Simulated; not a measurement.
Numerical settings for neutral einsteinium, [Rn] 5f11 7s2. All-electron calculation, scalar-relativistic Kohn-Sham, LDA (Slater exchange, Perdew-Wang correlation), spin-polarised, spherical densities, point nucleus; open shells are filled with parallel spins first (spin-orbit coupling, left out, can overturn this in heavy ions). Program: a radial shooting solver on a logarithmic mesh with Libxc functionals. The defaults (mesh step 0.008 in ln r, mesh end at 40 bohr or more with all orbitals vanishing there, Anderson mixing 0.5 over 9 steps, residual threshold near 1e-9 with the energy settled to 1e-9 hartree or 1e-11 of itself, here a cap of 70 iterations) give E = -33814.680 hartree and 5f at -3.837 eV in 16 iterations. Run on one thread of a shared host, so times are rough (Arm Neoverse N1): 0.52 s of CPU time, 0.52 s wall, 16 iterations on 2728 mesh points. One setting is changed at a time: mesh step in ln r 0.02; mesh step in ln r 0.08; mesh step in ln r 0.003; mesh end (bohr) 5; mesh end (bohr) 12; residual threshold 1e-13; residual threshold 1e-05; mixing 2.5; linear mixing, mixing 0.5; linear mixing, mixing 0.2; mixing history 20; iteration cap 3. Which runs fail to converge, and which converge to a wrong energy?

Answer. Not converged within the cap: mesh step in ln r 0.08; linear mixing, mixing 0.2; iteration cap 3. Settled on a wrong energy, with an occupied level pushed above zero by the early mesh end: mesh end (bohr) 5 (+0.243 hartree). Apart from these: no run marked as converged misses the energy by more than 1 mhartree.
